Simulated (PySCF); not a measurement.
**From HF to CCSD(T): MSr along the halogens**

HF and CCSD(T) in PySCF with def2-SVP on every atom (core potentials on Sr, I, At), for the lowest determinant that a PBE0 search found; no spin–orbit coupling.

| molecule | state (unpaired electrons) | HF Re (Å) | HF ωe (cm⁻¹) | HF De (eV) | CCSD(T) Re (Å) | CCSD(T) ωe (cm⁻¹) | CCSD(T) De (eV) |
| --- | --- | --- | --- | --- | --- | --- | --- |
| SrF | doublet (σ ↑) | 2.126 | 521 | 3.98 | 2.120 | 523 | 4.84 |
| SrCl | doublet (σ ↑) | 2.655 | 305 | 3.71 | 2.622 | 314 | 3.75 |
| SrI | doublet (σ ↑) | 3.088 | 164 | 2.81 | ? | ? | ? |
| SrAt | doublet (σ ↑) | 3.174 | 143 | 2.53 | 3.131 | 149 | 2.56 |

Estimate the CCSD(T) values of SrI by adding the mean shift from HF to CCSD(T) of the other rows, and compare with the calculation.

The mean shifts are -2.7 pm, +6 cm⁻¹ and +0.31 eV, which give 3.061 Å, 170 cm⁻¹ and 3.12 eV. CCSD(T)/def2-SVP gives Re = 3.040 Å, ωe = 170 cm⁻¹, De = 2.77 eV.

What are the mean differences of HF from CCSD(T) over the whole series?

Re +3.2 pm, ωe -6 cm⁻¹, De -0.22 eV.

In a basis of this size CCSD(T) is itself not converged; it tends to give bonds that are too long and too weak.

Correlated steps freeze the inner cores (1 to 5 orbitals); shallow outer-core shells are correlated. Correlated levels converge slowly with the basis: in double zeta they bind strong bonds too weakly, by up to about 1 eV, and carry superposition errors of some tenths. Spin–orbit coupling is left out, which matters for elements this heavy, above all for dissociation energies. States were picked by a PBE0 search and need not be the measured ground states.
